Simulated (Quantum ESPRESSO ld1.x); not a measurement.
Input (ld1.x (Quantum ESPRESSO 7.5)):

```
 &input
    atom='Pa',
    iswitch=1,
    rel=1,
    lsd=1,
    dft='SLA-VWN',
    config='[He] 2s2 2p5 3s0 3p0',
    verbosity='high',
    prefix='ld1',
    max_out_wfc=37,
    file_charge='ld1.rho',
 /
```

It prints:

```
     Program LD1 v.7.5 starts

     --------------------------- All-electron run ----------------------------

     scalar relativistic calculation

     atomic number is 91.00
     dft =SLA-VWN   lsd =1 sic =0 latt =0  beta=0.20 tr2=1.0E-14
     Exchange-correlation= SLA-VWN
                           (   1   2   0   0   0   0   0)
     mesh =2141 r(mesh) = 100.39782 a.u. xmin = -8.00 dx = 0.00800
     1 Ry =  13.60569312 eV, c = 137.03599908

     n l     nl                  e(Ry)          e(Ha)          e(eV)
     1 0     1S 1( 1.00)   -8961.398170121   -4480.699085060-121926.0334556
     2 0     2S 1( 1.00)   -2156.313834059   -1078.156917030 -29338.1443031
     2 1     2P 1( 3.00)   -1903.816816218    -951.908408109 -25902.7473639
     3 0     3S 1( 0.00)    -895.001234568    -447.500617284 -12177.1121422
     3 1     3P 1( 0.00)    -821.625282021    -410.812641010 -11178.7814493
     1 0     1S 2( 1.00)   -8959.789360533   -4479.894680266-121904.1444861
     2 0     2S 2( 1.00)   -2154.027416389   -1077.013708195 -29307.0360059
     2 1     2P 2( 2.00)   -1901.228478474    -950.614239237 -25867.5312348
     3 0     3S 2( 0.00)    -894.330780748    -447.165390374 -12167.9901533
     3 1     3P 2( 0.00)    -820.907605658    -410.453802829 -11169.0169649

     final scf error:  8.4E-17 reached in  12 iterations

     Etot =  -33396.957007 Ry,  -16698.478503 Ha, -454388.748274 eV
     Total magnetization:    1.00 Bohr mag.

     Ekin =   41704.793877 Ry,   20852.396939 Ha,  567422.627254 eV
     Encl =  -76551.276271 Ry,  -38275.638135 Ha,-1041533.173115 eV
     Eh   =    1751.417522 Ry,     875.708761 Ha,   23829.249341 eV
     Exc  =    -301.892136 Ry,    -150.946068 Ha,   -4107.451754 eV

     normalization and overlap integrals

     s(1S/1S) =  1.000000  <r> =   0.0138  <r2> =    0.0003  r(max) =   0.0083
     s(1S/2S) = -0.053561
     s(1S/3S) = -0.025426
     s(2S/2S) =  1.000000  <r> =   0.0572  <r2> =    0.0039  r(max) =   0.0487
     s(2S/3S) = -0.016975
     s(2P/2P) =  1.000000  <r> =   0.0529  <r2> =    0.0034  r(max) =   0.0411
     s(2P/3P) = -0.012982
     s(3S/3S) =  1.000000  <r> =   0.1373  <r2> =    0.0216  r(max) =   0.1302
     s(3P/3P) =  1.000000  <r> =   0.1375  <r2> =    0.0219  r(max) =   0.1302
     s(1S/1S) =  1.000000  <r> =   0.0138  <r2> =    0.0003  r(max) =   0.0083
     s(1S/2S) = -0.053541
     s(1S/3S) = -0.025415
     s(2S/2S) =  1.000000  <r> =   0.0573  <r2> =    0.0039  r(max) =   0.0487
     s(2S/3S) = -0.016956
     s(2P/2P) =  1.000000  <r> =   0.0529  <r2> =    0.0034  r(max) =   0.0411
     s(2P/3P) = -0.012969
     s(3S/3S) =  1.000000  <r> =   0.1374  <r2> =    0.0216  r(max) =   0.1312
     s(3P/3P) =  1.000000  <r> =   0.1376  <r2> =    0.0219  r(max) =   0.1312

     ------------------------ End of All-electron run ------------------------
```

Run on one thread of a shared host, so times are rough (Intel(R) Xeon(R) Processor @ 2.60GHz): 0.55 s of CPU time, 0.6 s wall, 12 iterations on 2141 mesh points.
